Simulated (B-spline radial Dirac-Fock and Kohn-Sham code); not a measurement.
# Ionisation of each subshell: Np⁷⁸⁺

System: neptunium as Np⁷⁸⁺, [Ne] 3s2 3p3; nuclear rms radius 5.7436 fm (A = 237).

The run's input, task.json:

```json
{"items": [{
  "Z": 93,
  "q": 78,
  "cfg": [[1, 0, 2], [2, 0, 2], [2, 1, 6], [3, 0, 2], [3, 1, 3]],
  "A": 237,
  "rrms": 5.7436,
  "do": ["binding"]
}]}
```

Launch: `python xray_run.py task.json out`

The computed values come from an atomic code on a B-spline grid: Dirac-Fock energy differences between relaxed states, corrected for Breit and QED terms. Electron correlation is not included. Energies are counted from the vacuum level. Not every subshell is listed.

All terms are in eV, carry their sign (relaxation lowers the binding energy) and add up to the binding energy; ⟨r⟩ is the mean radius of the orbital in the initial state.

```
subshell  −ε (Koopmans)  relaxation    Gaunt  retardation  self-energy  vacuum polarisation  binding energy  ⟨r⟩ (bohr)
      1s       126929.8      -36.44  -540.83        49.75      -357.62                90.68        126135.4       0.013
      2s        29662.7       -6.86   -65.04         4.69       -60.44                14.74         29549.8       0.055
   2p3/2        24778.3       -6.99   -65.40        15.37        -6.15                -0.37         24714.8       0.054
      3s        11863.6       -0.74   -16.86         1.80       -16.37                 3.96         11835.4       0.136
      3p        10858.2       -0.76   -20.33         4.14        -2.23                 0.13         10839.2       0.141
```

For the deepest level, K (1s), the Breit terms make up -0.389 % of the binding energy, QED -0.212 % and orbital relaxation -0.029 %.

Going to the tabulated ground configuration of the next ion removes an electron from M2,3 (3p), computed at 10839.2 eV. NIST lists 10470 ± 120 eV as the ionisation energy of this species (theoretical), -369.20 eV from the computed value. Where a p, d or f shell is open in either ion the computed value averages over both j values and all terms, while the table refers to the lowest levels; that difference holds spin-orbit splitting (largest in heavy or highly charged ions), term energies where several electrons share open shells, and correlation, and it can reach 10 % or more.
